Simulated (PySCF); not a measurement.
Ligand exchange on a metal centre used in film growth or etching (Hf N(CH3)2-H). Gas-phase values, no solvent. One relaxed conformer stands for each flexible species; it need not be the lowest.

The HOMO from two functionals at the same geometries (r2SCAN-D4/def2-SVP), both in PySCF: PBE-D3(BJ)/def2-TZVP and TPSSh-D3(BJ)/def2-TZVP. 

| species | PBE-D3(BJ)/def2-TZVP (eV) | TPSSh-D3(BJ)/def2-TZVP (eV) |
|---|---|---|
| 0 of 4 N(CH3)2 replaced by H ([Hf(N(CH3)2)4]) | -4.53 | -5.09 |
| 2 of 4 N(CH3)2 replaced by H ([Hf(N(CH3)2)2(H)2]) | -5.36 | -5.91 |
| 3 of 4 N(CH3)2 replaced by H ([Hf(N(CH3)2)(H)3]) | -5.83 | -6.38 |
| 4 of 4 N(CH3)2 replaced by H ([Hf(H)4]) | -7.12 | -7.89 |

Over these rows, drawn at random from the members with no instability flagged (it was tested for open shells, ions and some series alone), PBE minus TPSSh-D3(BJ): mean +0.61 eV, from +0.55 eV to +0.77 eV.
